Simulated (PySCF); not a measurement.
Species: C7H9O2S (charge -1).
SMILES: `CCc1cc(OC)c([O-])s1`

Jobs on this species (19 atoms, 84 electrons) with PySCF (density fitting). Hardware of each: one thread, AMD EPYC 9R45 (x86_64), shared host. Other jobs ran on the host; a repeat could differ by tens of per cent or more. Peak memory is the resident size of the whole Python process, interpreter and libraries included.

```csv
level and settings,work,basis functions,SCF cycles,wall time,peak memory
"PBE0/pcSseg-1, IEF-PCM cyclohexane","shieldings, ring-centre shieldings",222,?,?,?
"PBE0/pcSseg-1, IEF-PCM acetone","shieldings, ring-centre shieldings, charges and field gradients",222,15,23 s,1.2 GiB
"PBE0-D3(BJ)/def2-SVP, grid level 1",geometry optimisation from a GFN2-xTB start shaken at random,189,74,94 s,0.84 GiB
```

Task: Fill in the missing figures.

Result: 
- PBE0/pcSseg-1, IEF-PCM cyclohexane; shieldings, ring-centre shieldings: 22 s, 1.2 GiB, 15 SCF cycles

Task: What do all jobs in the table cost together?

Result: About 2.3 min; the longest takes about 68 % of that, and about 4.3 times as long as the shortest.
